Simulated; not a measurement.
Cm32+, 64 electrons, occupied as [Kr] 4d10 4f14 5s2 5p2. Method: scalar-relativistic Kohn-Sham, SCAN, spin-polarised, spherical densities, finite nucleus; open shells are filled with parallel spins first (spin-orbit coupling, left out, can overturn this in heavy ions); meta-GGA in the generalised Kohn-Sham scheme; Fermi nuclear charge, rms radius 5.8153 fm; computed with a radial shooting solver on a logarithmic mesh with Libxc functionals.

Unscreened Slater integrals over Kohn-Sham orbitals (eV). They are taken over the spin-up orbitals.

\begin{tabular}{lr}
integral & value \\ \hline
F0(5p,5p) & 39.389 \\
F2(5p,5p) & 21.223 \\
F0(5p,5s) & 40.908 \\
G1(5p,5s) & 27.199 \\
F0(5p,4f) & 47.958 \\
F2(5p,4f) & 16.028 \\
G2(5p,4f) & 4.8429 \\
G4(5p,4f) & 4.5817 \\
F0(5p,4d) & 47.673 \\
F2(5p,4d) & 16.495 \\
G1(5p,4d) & 4.6589 \\
G3(5p,4d) & 4.7808 \\
F0(5s,5s) & 42.734 \\
F0(5s,4f) & 51.132 \\
G3(5s,4f) & 5.9496 \\
F0(5s,4d) & 50.800 \\
G2(5s,4d) & 6.1732 \\
F0(4f,4f) & 77.835 \\
F2(4f,4f) & 40.729 \\
F4(4f,4f) & 26.447 \\
F6(4f,4f) & 19.306 \\
F0(4f,4d) & 75.418 \\
F2(4f,4d) & 37.625 \\
F4(4f,4d) & 24.428 \\
G1(4f,4d) & 40.322 \\
G3(4f,4d) & 27.185 \\
G5(4f,4d) & 19.781 \\
F0(4d,4d) & 74.305 \\
F2(4d,4d) & 37.918 \\
F4(4d,4d) & 25.671 \\
\end{tabular}

Derived for the open shells (J is the average intra-shell exchange parameter used in DFT+U). 5p: J = F2/5 = 4.245 eV.

Time and hardware: the calculation behind this took 0.25 s (wall time) on one thread (processor not recorded).
